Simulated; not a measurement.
All-electron atom: Mo3+ in [Kr] 4d3. All-electron calculation, Dirac Kohn-Sham, PBEsol, spin-unpolarised, spherical densities, point nucleus; open shells fill j = l - 1/2 first. Program: a radial shooting solver on a logarithmic mesh with Libxc functionals.

Radial electron density D(r) = 4 pi r^2 rho(r):

```
   r/bohr * D(r) (the largest magnitude, 65.6, reaches the edge; | marks zero)
 0.001577 | *
 0.002087 |  *
 0.002783 |   *
 0.003683 |      *
 0.004873 |         *
 0.006447 |              *
  0.00853 |                     *
  0.01138 |                             *
  0.01505 |                                     *
  0.01992 |                                          *
  0.02635 |                                            *
  0.03487 |                                         *
  0.04651 |                                     *
  0.06154 |                                       *
  0.08142 |                                                *
   0.1077 |                                                      *
   0.1437 |                                               *
   0.1901 |                                   *
   0.2515 |                                   *
   0.3328 |                                         *
   0.4404 |                                 *
   0.5873 |                *
   0.7771 |         *
    1.028 |         *
    1.361 |      *
      1.8 |  *
    2.401 |*
    3.177 *
    4.203 *
    5.561 *
```

D(r) has 4 maxima, at r = 0.0247, 0.109, 0.341, 0.980 bohr, and minima at 0.0500, 0.220, 0.855 bohr, inside which lie 2.06, 11.09, 29.41 electrons.

Time and hardware: the run behind this took 0.14 s of wall time on one thread (processor not recorded).
